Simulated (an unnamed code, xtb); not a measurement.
One start relaxed at several levels (xtb for GFN2-xTB, else the unnamed code in def2-TZVP; the unnamed code runs restricted): C2H6GaN (intended: SMILES [H]/N=[CH]\[GaH][CH3]), torsions set: N2-C3-Ga4-C5 = 120 deg, C3-Ga4-C5-H8 = 180 deg.

```xyz
10

H     -1.4203     1.8450    -1.6117
N     -0.6183     1.4666    -2.1499
C      0.2434     0.7866    -1.4897
Ga     0.0457     0.4782     0.4619
C     -0.1002    -1.3170     1.2548
H      1.1067     0.3685    -2.0197
H      1.0929     1.4132     1.3537
H     -0.2018    -1.2764     2.3399
H      0.8289    -1.8718     1.0206
H     -0.9771    -1.8927     0.8401
```
Charge 0, spin multiplicity 1.

Saddle points are followed down their imaginary modes. Bonds are judged by distance (1.2 times the sum of covalent radii, 1.32 for bridging hydrogen, 1.5 where pieces are held stiffly; atoms across a flat four-ring of two O, N, S or halogen bridges, and doubly bridged s-block atoms, are not joined).

| level | first stationary point | lowering from it (kcal/mol) | final structure | point group | C–Ga bonds (Å) | C–N bonds (Å) | C–H bonds (Å) | lowest mode (cm⁻¹) | rough cost (core-s, shared machine) |
|---|---|---|---|---|---|---|---|---|---|
| GFN2-xTB | minimum | 0.0 | same bonds | Cs | 2.044 to 2.075 | 1.257 | 1.094 to 1.095 | 47 | - |
| PBE | probably a shallow saddle point (43i cm⁻¹; another run reaches a lower structure with the same bonds) | 0.1 | same bonds | Cs | 1.978 to 2.014 | 1.283 | 1.097 to 1.106 | 36 | 900 |
| B3LYP (VWN5) | minimum | 0.0 | same bonds | Cs | 1.980 to 2.012 | 1.274 | 1.090 to 1.097 | 41 | 1000 |

The multiplicity was held at 1; other spin states were not compared, and one may lie lower.
